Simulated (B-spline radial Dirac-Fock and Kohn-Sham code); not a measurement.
## Magnetic form factor of the 5d shell of Pu²³⁺

System: Pu²³⁺ in the configuration [Xe] 4f14 5d3.

Input file task.json (cfg lists n, l and occupation; rrms is the nuclear radius in fm):

```json
{"items": [{
  "Z": 94,
  "q": 23,
  "cfg": [[1, 0, 2], [2, 0, 2], [2, 1, 6], [3, 0, 2], [3, 1, 6], [3, 2, 10], [4, 0, 2], [4, 1, 6], [4, 2, 10], [4, 3, 14], [5, 0, 2], [5, 1, 6], [5, 2, 3]],
  "A": 244,
  "rrms": 5.8948,
  "do": ["scatter"],
  "s": [0.0, 0.05, 0.1, 0.15, 0.2, 0.25, 0.3, 0.35, 0.4, 0.45, 0.5, 0.6, 0.7, 0.8, 0.9, 1.0, 1.1, 1.2, 1.4, 1.6, 1.8, 2.0, 2.5, 3.0, 3.5, 4.0, 5.0, 6.0],
  "pz": [0, 0.1, 0.15, 0.22, 0.32, 0.47, 0.68, 1.0, 1.5, 2.2, 3.2, 4.7, 6.9, 10.0, 15.0, 22.0, 32.0, 47.0, 69.0, 100.0, 150.0],
  "hv_scatter": [5000, 10000, 17479.3, 20000, 100000, 200000, 500000, 1000000]
}]}
```

Run with: `python xray_run.py task.json out`

Method: relativistic Hartree-Fock (Dirac-Fock) wave functions, averaged over the configuration. Computed with a radial finite-basis atomic code. ⟨j_K⟩ is the integral of the 5d radial density with the spherical Bessel function j_K(4πsr), s = sin θ/λ.

```
s (Å⁻¹)     ⟨j0⟩     ⟨j2⟩    ⟨j4⟩
      0   1.0000   0.0000  0.0000
   0.05   0.9887   0.0045  0.0000
    0.1   0.9553   0.0177  0.0001
   0.15   0.9017   0.0386  0.0005
    0.2   0.8309   0.0654  0.0016
   0.25   0.7466   0.0961  0.0038
    0.3   0.6532   0.1284  0.0073
   0.35   0.5551   0.1600  0.0126
    0.4   0.4567   0.1886  0.0199
   0.45   0.3619   0.2125  0.0290
    0.5   0.2740   0.2302  0.0400
    0.6   0.1287   0.2445  0.0655
    0.7   0.0311   0.2311  0.0923
    0.8  -0.0201   0.1960  0.1154
    0.9  -0.0345   0.1490  0.1305
      1  -0.0248   0.0999  0.1354
    1.1  -0.0036   0.0565  0.1300
    1.2   0.0194   0.0232  0.1162
    1.4   0.0500  -0.0091  0.0750
    1.6   0.0526  -0.0076  0.0344
```

Radial moments of the shell: ⟨r²⟩ = 0.6187, ⟨r⁴⟩ = 0.5335, ⟨r⁶⟩ = 0.5903 in powers of bohr.
